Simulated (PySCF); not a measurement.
C2H3O3, doublet, at a GFN2-xTB geometry.

The PySCF input:
```python
from pyscf import gto, scf, dft

mol = gto.Mole()
mol.atom = '''
    C    -1.732400   -0.094445   -0.021139
    O    -0.503809   -0.776494   -0.174462
    C     0.558563    0.002010    0.000425
    O     1.714342   -0.404903   -0.091068
    O     0.430504    1.215688    0.273157
    H    -1.499660    0.963294    0.216534
    H    -2.292764   -0.538921    0.801899
    H    -2.292848   -0.144092   -0.955159
'''
mol.basis = 'sto-3g'
mol.charge = 0
mol.spin = 1
mol.verbose = 4
mol.build()

mf = dft.UKS(mol)
mf.xc = 'm062x'
mf.kernel()
mf.analyze()
```

Task: Estimate the number of basis functions that PySCF with M062X/STO-3G returns for this input.

Result: 28

Task: Give the nuclear repulsion energy at the level M062X/STO-3G.

Result: 177.2490 Eh

Task: Estimate the <S^2> that M062X/STO-3G returns for this input.

Result: 0.758

Task: What total energy does M062X/STO-3G give?

Result: -299.5050 Eh

Task: What HOMO energy does M062X/STO-3G give?

Result: -6.48 eV

Task: Estimate the dipole moment that M062X/STO-3G returns for this input.

Result: 2.19 D

These values belong to the state on which the SCF converged, which isn't shown to be the lowest.
